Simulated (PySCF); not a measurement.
Choosing a molecule for a target property.

All species are isolated and taken at one optimised geometry, non-relativistic unless stated. Electronic properties by PySCF.

The conformers computed, where there is a choice (atom-mapped SMILES and torsion angles):
- `[CH3:1]/[CH:2]=[CH:3]\[CH2:4][CH2:5][NH:6][CH3:7]`: C2–C3–C4–C5 123°, C3–C4–C5–N6 -62°, C4–C5–N6–C7 -69°
- `[CH2:1]=[CH:2][P:3]=[C:4]=[CH:5][CH3:6]`: C1–C2–P3–C4 179°
- `[CH3:1][CH2:2][C@@H:3]1[CH2:4][CH2:5][C@@H:6]1[NH2:7]`: C1–C2–C3–C4 -174°, H–N7–C6–C5 66°, H–N7–C6–C5 -175°
- `[CH2:1]=[N:2][CH2:3][C:4]([CH3:5])([CH3:6])[CH3:7]`: C1–N2–C3–C4 -124°, N2–C3–C4–C5 64°
- `[CH3:1][C:2]([CH3:3])=[N:4][CH:5]([CH3:6])[CH3:7]`: C2–N4–C5–C6 -99°

The conformers of `O1P2OP3OP1OP(O2)O3` aren't listed.

Question: Wanted: smallest rotational constant above 1.8 GHz (GFN2-xTB) and static isotropic polarisability below 90 au (CAM-B3LYP/def2-SVPD), at GFN2-xTB geometries. Which candidate meets both?
A. `C/C=C\CCNC`
B. `C=CP=C=CC`
C. `C1=CPC=CC1`
D. `CC[C@@H]1CC[C@@H]1N`

Answer: C. Computed values:
```csv
species,smallest rotational constant,static isotropic polarisability
C=CP=C=CC,1.175 GHz,96.8 au
C/C=C\CCNC,1.324 GHz,82.0 au
CC[C@@H]1CC[C@@H]1N,1.584 GHz,77.9 au
C1=CPC=CC1,2.047 GHz,79.6 au
```

Question: Wanted: HOMO–LUMO gap between 7.4 eV and 8.8 eV (CAM-B3LYP/def2-SVPD) and electronic spatial extent ⟨r²⟩ about the centre of nuclear charge above 800 bohr² (CAM-B3LYP/def2-SVPD), at GFN2-xTB geometries. Which candidate meets both?
A. `C/C=C\CCNC`
B. `C=NCC(C)(C)C`
C. `C1=CPC=CC1`
D. `C=CP=C=CC`
E. `CC#C/P=C/C`

Answer: D. Computed values:
| species | HOMO–LUMO gap | electronic spatial extent ⟨r²⟩ about the centre of nuclear charge |
| --- | --- | --- |
| CC#C/P=C/C | 7.28 eV | 1134 bohr² |
| C=CP=C=CC | 7.53 eV | 1022 bohr² |
| C1=CPC=CC1 | 8.73 eV | 630 bohr² |
| C/C=C\CCNC | 8.93 eV | 1000 bohr² |
| C=NCC(C)(C)C | 9.43 eV | 890 bohr² |

Question: Wanted: HOMO energy above -7.8 eV (CAM-B3LYP/def2-SVPD) and lowest triplet excitation (Tamm–Dancoff) below 5 eV (TDA CAM-B3LYP/def2-SVPD), at GFN2-xTB geometries. Which candidate meets both?
A. `O1P2OP3OP1OP(O2)O3`
B. `CC(C)=NC(C)C`
C. `CNCC/C=C\C`
D. `C=CP=C=CC`

Answer: C. Computed values:
| species | HOMO energy | lowest triplet excitation (Tamm–Dancoff) |
| --- | --- | --- |
| O1P2OP3OP1OP(O2)O3 | -9.57 eV | 5.16 eV |
| CC(C)=NC(C)C | -8.13 eV | 4.45 eV |
| C=CP=C=CC | -7.89 eV | 2.75 eV |
| CNCC/C=C\C | -7.65 eV | 4.33 eV |

Question: Wanted: lowest singlet excitation above 5 eV (TDDFT CAM-B3LYP/def2-SVPD) and dipole moment below 1.2 D (CAM-B3LYP/def2-SVPD), at GFN2-xTB geometries. Which candidate meets both?
A. `C=NCC(C)(C)C`
B. `C=CP=C=CC`
C. `C/C=C\CCNC`
D. `CC(C)=NC(C)C`

Answer: C. Computed values:
| species | lowest singlet excitation | dipole moment |
| --- | --- | --- |
| C=CP=C=CC | 4.30 eV | 1.55 D |
| C=NCC(C)(C)C | 4.86 eV | 1.35 D |
| CC(C)=NC(C)C | 5.16 eV | 1.90 D |
| C/C=C\CCNC | 5.99 eV | 1.15 D |

Cost: 8 timed runs behind this (TDDFT CAM-B3LYP/def2-SVPD; inputs of 10 to 20 atoms) took 14 s to 1.9 min of wall time each (median 59 s), on one thread of various Arm Neoverse processors (where recorded). Some hosts were shared with other jobs, which can slow a run.
